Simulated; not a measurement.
Polarisabilities and homonuclear dispersion coefficients (atomic units). All-electron calculation, scalar-relativistic Kohn-Sham, LB94 model potential, spin-polarised, spherical densities, finite nucleus; open shells are filled with parallel spins first (spin-orbit coupling, left out, can overturn this in heavy ions); Fermi nuclear charge, rms radius of each element as measured or else 0.836 A^(1/3) + 0.57 fm. Program: a radial shooting solver on a logarithmic mesh with Libxc functionals. Response by self-consistent Sternheimer equations with the Hartree and adiabatic LDA kernel, the relativistic mass of each level held fixed and spin-orbit coupling left out. For heavy and open-shell atoms this level of theory can miss by tens of per cent. "Uncoupled" leaves out the induced potential. Quadrupole and octupole values are given only where no p, d or f shell is open.

| species | configuration | alpha1 (bohr^3) | alpha1, uncoupled | alpha2 (bohr^5) | alpha3 (bohr^7) | C6 | C8 | recommended alpha1 |
|---|---|---|---|---|---|---|---|---|
| La2+ | [Xe] 5d1 | 15.05 | 21.32 | - | - | 106.0 | - | - |
| Re2+ | [Xe] 4f14 5d5 | 11.67 | 17.45 | - | - | 73.14 | - | - |
| Zn+ | [Ar] 3d10 4s1 | 13.55 | 19.12 | 50.30 | 397.0 | 52.27 | 1156 | - |
| Db | [Rn] 5f14 6d3 7s2 | 59.37 | 117.6 | - | - | 724.0 | - | 42 +/- 4 |
| Mn+ | [Ar] 3d5 4s1 | 22.47 | 31.45 | - | - | 106.8 | - | - |
| Rn+ | [Hg] 6p5 | 21.44 | 35.64 | - | - | 215.7 | - | - |
| Tb+ | [Xe] 4f9 6s1 | 53.71 | 79.65 | - | - | 416.9 | - | - |
| Co | [Ar] 3d7 4s2 | 39.65 | 70.91 | - | - | 294.4 | - | 55 +/- 4 |

Recommended values: Schwerdtfeger and Nagle, table of static dipole polarisabilities (2023 update), measured or computed.

Run times: 8 timed runs behind this took 1.2 to 5.1 s of wall time each (median 2.9 s), on one thread (processor not recorded).
